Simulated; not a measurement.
The numbers below are computed, except where a source is named.
Isoelectronic series with 1 electrons, all held in the configuration 1s1, which need not be the ground one along the series. Level of theory: scalar-relativistic Kohn-Sham, LDA (Slater exchange, Perdew-Wang correlation), spin-unpolarised, spherical densities, point nucleus (a radial shooting solver on a logarithmic mesh with Libxc functionals). Total energies (hartree) and mean radii <r> (bohr):

K18+: E (hartree) -179.58804; 1s 0.07896
Co26+: E (hartree) -365.50892; 1s 0.05509
Br34+: E (hartree) -619.39613; 1s 0.04207
Tc42+: E (hartree) -944.15707; 1s 0.03381
Sb50+: E (hartree) -1343.75714; 1s 0.02808
Pr58+: E (hartree) -1823.4934; 1s 0.02383
Ho66+: E (hartree) -2390.4104; 1s 0.02053
Re74+: E (hartree) -3053.9463; 1s 0.01786
Bi82+: E (hartree) -3826.9764; 1s 0.01564
Pa90+: E (hartree) -4727.5877; 1s 0.01374
Es98+: E (hartree) -5782.3224; 1s 0.01206
Bh106+: E (hartree) -7032.7124; 1s 0.01053
Mc114+: E (hartree) -8550.4524; 1s 0.009095

Run times: 13 timed runs behind this needed 0.02 to 0.04 s of wall time each (median 0.03 s), on one thread (processor not recorded).
